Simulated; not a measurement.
`BN(C)[SiH2][SiH3]` + `[SiH3]O[SiH2][SiH3]` → `B[SiH]([SiH3])O[SiH3]` + `CN[SiH2][SiH3]`  (formal exchange of groups at a B–N bond)

Computed with an electronic-structure code on PBE0-D4/def2-TZVP structures; ΔE is electronic, products minus reactants. CCSD(T)/CBS adds triple-zeta CCSD(T) − MP2 to the extrapolated MP2 energy (def2 sets, frozen cores). DFT in def2-TZVPP. B3LYP here is the variant with VWN-RPA as its local correlation; programs differ in this. Each species was taken in one conformer, which may not be the lowest.

```csv
level,ΔE (kcal/mol),difference from CCSD(T)/CBS
PBE-D4,38.6,-2.6
ωB97M-V,41.8,0.6
B2PLYP,41.2,0.0
PBE,38.0,-3.2
B3LYP,39.6,-1.6
MP2/def2-TZVPP,43.5,2.3
CCSD(T)/def2-TZVPP,41.7,0.5
HF/def2-QZVPP,39.4,-1.8
MP2/CBS(def2),43.0,1.8
CCSD/CBS(def2),40.6,-0.6
CCSD(T)/CBS,41.2,0
```

Largest T1 diagnostic among the species: 0.013.

In def2-TZVPP, CCSD(T) changes the Hartree–Fock value by +2.3 kcal/mol (the triples alone add +0.6 kcal/mol) and MP2 changes it by +4.1 kcal/mol. The D4 term adds +0.9 kcal/mol with B3LYP and +0.4 kcal/mol with PBE0; it sums over pairs of atoms, weighted by their polarisabilities, and B3LYP, whose exchange is more repulsive, gets the larger term.

CCSD(T)/CBS has its own doubt, a few kJ/mol and more with outer-core shells, so smaller differences from it don't rank the levels.

Wall-clock times of runs on species here (12 to 15 atoms): PBE-D4/def2-TZVPP single point (4 runs), 1.5 to 4.1 s each; CCSD(T)/def2-TZVPP single point (4 runs), 36 s to 18 min each. They ran on 4 threads of Arm Neoverse V1 or Intel Xeon Platinum 8375C (where recorded). Some hosts were shared, and the program was a development build.
